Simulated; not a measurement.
Coupled-cluster diagnostics for IrC₆⁻.

Geometry of the singlet (r2SCAN-D4/def2-SVPD):

```xyz
7

Ir    0.946    1.222    1.103
C     0.794   -1.131    0.062
C    -1.032   -0.389   -0.827
C    -1.512    0.842   -0.646
C    -0.243   -1.421   -0.725
C     1.635   -0.503    0.862
C    -0.588    1.380    0.170
```

In the def2 sets Ir takes a core potential; there is no spin–orbit coupling. Correlated methods freeze 6 core orbitals; core or outer-core shells of Ir are correlated, in sets that lack core-valence functions. The structure comes from a short search, and lower isomers may exist.

(1) Estimate the CCSD(T) correlation energy, the shares of MP2 and (T), T1 and the reference's ⟨S²⟩ for: charge -1, singlet, own geometry in def2-SVPD; and the rough time on 4 threads of Arm Neoverse V1 on a shared host.

## Answers

(1) 
| state | basis | correlation (eV) | MP2 share (%) | (T) share (%) | T1 | ⟨S²⟩ (pure) | wall time | remarks |
| --- | --- | --- | --- | --- | --- | --- | --- | --- |
| charge -1, singlet, own geometry | def2-SVPD | -34.993 | 98.4 | 7.0 | 0.043 | 0.00 (0.00) | 71 s | restricted SCF unstable |
Customary marks for T1 are 0.02 (closed shells), 0.045 (open shells) and about 0.05 (3d metals). T1 exceeds 0.02 in 1 of 1 rows and 0.045 in 0; the higher it lies, the less the single-reference result can be trusted.
